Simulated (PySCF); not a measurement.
Ga(H)2(Me)(PH3) (CH₈GaP), SMILES P.[CH3][GaH2] (of its parts, which are bonded in the computed structure), neutral, multiplicity 1.

Coordinates come from a r2SCAN-D4/def2-SVP optimisation. The structure was generated by enumeration; whether it is a known compound was not checked.

Calculation: r2SCAN-D4/def2-SVP (PySCF).

Frequencies are harmonic and unscaled.

Computed harmonic wavenumbers and intensities:
```tsv
mode	ν (cm⁻¹)	IR (km/mol)	Raman (Å⁴/amu)	depolarisation	moving atoms (share of kinetic energy)
1	80	0.7	0.6	0.69	C 40 %, H 37 %, Ga 12 %, P 11 %
2	85	0.0	0.0	–	H 95 %
3	112	0.0	0.0	–	H 99 %
4	184	6.5	0.0	–	P 60 %, Ga 32 %
5	203	0.0	0.8	0.75	H 96 %
6	310	7.2	10.1	0.65	H 82 %, P 14 %
7	396	23.1	2.6	0.75	H 95 %
8	527	2.6	12.9	0.75	H 92 %
9	554	33.0	14.5	0.17	C 63 %, H 19 %, Ga 17 %
10	593	100.6	3.5	0.72	H 93 %
11	722	224.8	5.6	0.74	H 85 %, C 12 %
12	754	95.6	17.7	0.68	H 95 %
13	766	55.8	4.8	0.75	H 80 %, C 18 %
14	980	63.0	33.7	0.50	H 92 %
15	1110	6.1	39.4	0.75	H 98 %
16	1112	9.3	38.2	0.75	H 98 %
17	1204	4.6	5.4	0.06	H 81 %, C 19 %
18	1434	0.9	8.4	0.73	H 95 %
19	1435	1.7	13.9	0.75	H 96 %
20	1911	265.3	83.7	0.75	H 98 %
21	1921	135.2	216.8	0.07	H 99 %
22	2434	32.9	331.3	0.02	H 98 %
23	2460	20.1	167.3	0.75	H 97 %
24	2464	19.8	199.6	0.72	H 97 %
25	3027	14.2	140.2	0.01	H 97 %
26	3126	8.4	124.0	0.73	H 91 %, C 9 %
27	3139	12.5	74.3	0.75	H 91 %, C 9 %
```
